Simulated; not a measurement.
All-electron atom: Mo35+ in [He] 2s2 2p3 (the NIST ground configuration).

All-electron calculation, scalar-relativistic Kohn-Sham, OLYP, spin-polarised, spherical densities, finite nucleus; open shells are filled with parallel spins first (spin-orbit coupling, left out, can overturn this in heavy ions); Fermi nuclear charge, rms radius 4.4091 fm. Program: a radial shooting solver on a logarithmic mesh with Libxc functionals.

Energy parts (hartree):
part                       energy
total                 -2749.78761
kinetic                2862.65103
electron-nucleus      -5789.55258
Hartree                 230.64306
exchange-correlation    -53.52912

Orbitals (lengths in bohr, moments of r in powers of bohr; <r^-3> diverges for s and p1/2):
| orbital | occ. | eigenvalue (hartree) | <r^2> | <r^-3> | <r^4> |
|---|---|---|---|---|---|
| 1s up | 1 | -821.7248 | 0.001660 | - | 7.110e-06 |
| 1s down | 1 | -820.7228 | 0.001654 | - | 7.054e-06 |
| 2s up | 1 | -183.8861 | 0.02520 | - | 0.001061 |
| 2s down | 1 | -181.9842 | 0.02546 | - | 0.001084 |
| 2p up | 3 | -175.4649 | 0.01930 | 2853 | 0.0007126 |
| 2p down | 0 | -172.9881 | 0.01960 | 2819 | 0.0007366 |
| 3s up | 0 | -77.39111 | 0.1382 | - | 0.02752 |
| 3s down | 0 | -77.00622 | 0.1400 | - | 0.02821 |
| 3p up | 0 | -74.64208 | 0.1280 | 757.7 | 0.02450 |
| 3p down | 0 | -74.14945 | 0.1302 | 748.5 | 0.02530 |
| 3d up | 0 | -71.70991 | 0.09510 | 127.2 | 0.01478 |
| 3d down | 0 | -71.10463 | 0.09732 | 122.7 | 0.01544 |

The highest occupied level is 2p up at -4774.6 eV. For comparison, the ionisation energy in NIST's Atomic Spectra Database is 4800 eV (semi-empirical). In exact Kohn-Sham theory the highest level is minus the ionisation energy, but local and semilocal functionals leave it too shallow, through self-interaction and a potential that decays too fast; potentials with the right tail come closer. Summed over all electrons, <r^2> = 0.1119 bohr^2, which gives a Langevin (diamagnetic) susceptibility term of -0.0886 x 10^-6 cm^3/mol. Spin moment in Bohr magnetons: 3. The spin density at the nucleus is -28.6 e/bohr^3 (1s -114.8, 2s 86.2).

Time and hardware: the run behind this took 0.09 s on one thread (processor not recorded).
